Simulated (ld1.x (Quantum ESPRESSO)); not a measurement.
## Pseudopotential generation for Mg: TM, LDA (PZ), scalar-relativistic.

The input file (ld1.x (Quantum ESPRESSO) 7.5):

```
&input
   title='Mg', zed=12., rel=1, dft='PZ', iswitch=3,
   config='[Ne] 3s1.5 3p0.5',
   nld=2, rlderiv=0.90, eminld=-8.0, emaxld=5.0, deld=0.04
 /
 &inputp
   pseudotype=2, tm=.true., lloc=-1, rcloc=0.50,
   nlcc=.true., rcore=0.50,
   file_pseudopw='Mg.UPF', file_wfcaegen='ae.wfc', file_wfcncgen='nc.wfc', file_beta='beta', file_chi='chi'
 /
2
2S  1  0   2.00   0.00  0.80  0.80  0.0
2P  2  1   6.00   0.00  0.65  0.65  0.0
 &test
   configts(1)='2s2 2p6 3s1.5 3p0.5'
 /
```

Command:

```bash
ld1.x < Mg.in > Mg.out
```

The program printed (shortened: banner, matrices, multipoles, cross overlaps and the repeated all-electron block are left out):

```
Program LD1 v.7.5
     --------------------------- All-electron run ----------------------------

     Mg
     scalar relativistic calculation

     atomic number is 12.00
     dft =PZ   lsd =0 sic =0 latt =0  beta=0.20 tr2=1.0E-14
     Exchange-correlation= PZ
                           (   1   1   0   0   0   0   0)
     mesh =1129 r(mesh) = 100.99726 a.u. xmin = -7.00 dx = 0.01250
     1 Ry =  13.60569312 eV, c = 137.03599908

     n l     nl                  e(Ry)          e(Ha)          e(eV)
     1 0     1S 1( 2.00)       -92.2051       -46.1025     -1254.5141
     2 0     2S 1( 2.00)        -5.9058        -2.9529       -80.3524
     2 1     2P 1( 6.00)        -3.5114        -1.7557       -47.7749
     3 0     3S 1( 1.50)        -0.3903        -0.1952        -5.3108
     3 1     3P 1( 0.50)        -0.1314        -0.0657        -1.7879

     final scf error:  4.7E-15 reached in  23 iterations

     Etot =    -398.779834 Ry,    -199.389917 Ha,   -5425.676047 eV

     Ekin =     398.770318 Ry,     199.385159 Ha,    5425.546575 eV
     Encl =    -957.399210 Ry,    -478.699605 Ha,  -13026.079844 eV
     Eh   =     190.743861 Ry,      95.371930 Ha,    2595.202434 eV
     Exc  =     -30.894803 Ry,     -15.447402 Ha,    -420.345211 eV

     normalization and overlap integrals

     s(1S/1S) =  1.000000  <r> =   0.1311  <r2> =    0.0232  r(max) =   0.0854
     s(2S/2S) =  1.000000  <r> =   0.7006  <r2> =    0.5917  r(max) =   0.5502
     s(2P/2P) =  1.000000  <r> =   0.6902  <r2> =    0.6131  r(max) =   0.4796
     s(3S/3S) =  1.000000  <r> =   3.0791  <r2> =   11.1366  r(max) =   2.4660
     s(3P/3P) =  1.000000  <r> =   4.4060  <r2> =   23.3392  r(max) =   3.4130

     ------------------------ End of All-electron run ------------------------

     --------------------- Generating NC pseudopotential ---------------------

      Generating local potential from pseudized AE potential:
      Matching radius rcloc =   0.5000

      Local pseudo, rcloc= 0.504 Estimated cut-off energy=    93.65 Ry

      Computing core charge for nlcc:

       r > 0.50 : true rho core
       r < 0.50 : rho core = a sin(br)/r    a=   0.51  b=   5.04

      Integrated core pseudo-charge :   2.03

      Wfc   2S  rcut= 0.791  Using Troullier-Martins method

      Wfc   2P  rcut= 0.647  Using Troullier-Martins method

     ------------------- End of pseudopotential generation -------------------

     Computing logarithmic derivative in   0.90155
     Computing logarithmic derivative in   0.90155
     Computing the partial wave expansion
     R is outside the sphere for l=    0 j= 0.00
     R is outside the sphere for l=    1 j= 0.00

     ---------------------- Testing the pseudopotential ----------------------

     Mg
     scalar relativistic calculation

     atomic number is 12.00   valence charge is 10.00
     dft =PZ   lsd =0 sic =0 latt =0  beta=0.20 tr2=1.0E-14
     mesh =1129 r(mesh) = 100.99726 xmin = -7.00 dx = 0.01250

     n l     nl             e AE (Ry)        e PS (Ry)    De AE-PS (Ry)
     1 0     2S   1( 2.00)       -5.90579       -5.90588        0.00009
     2 1     2P   1( 6.00)       -3.51139       -3.51151        0.00012
     2 0     3S   1( 1.50)       -0.39033       -0.39225        0.00192
     3 1     3P   1( 0.50)       -0.13141       -0.13129       -0.00012

     eps = 5.4E-15  iter = 19

     Etot =    -398.779834 Ry,    -199.389917 Ha,   -5425.676047 eV
     Etotps =  -127.039695 Ry,     -63.519847 Ha,   -1728.463101 eV

     Ekin =      98.010027 Ry,      49.005013 Ha,    1333.494349 eV
     Encl =    -301.705791 Ry,    -150.852895 Ha,   -4104.916404 eV
     Ehrt =      97.825120 Ry,      48.912560 Ha,    1330.978563 eV
     Ecxc =     -17.532560 Ry,      -8.766280 Ha,    -238.542632 eV
     (Ecc =      -0.623168 Ry,      -0.311584 Ha,      -8.478626 eV)
     Epseu=      -3.636491 Ry,      -1.818245 Ha,     -49.476977 eV

     ---------------------- End of pseudopotential test ----------------------
```

ld1.x takes every shell without a wave as core, so the model core holds the 3p, 3s electrons as well and exchange and correlation see them twice. This cancels in the reference configuration, but the file is broken for other ones, and its errors say nothing about a proper core correction.

Generation and configuration tests took about 3.4 s on one core of a shared server CPU.
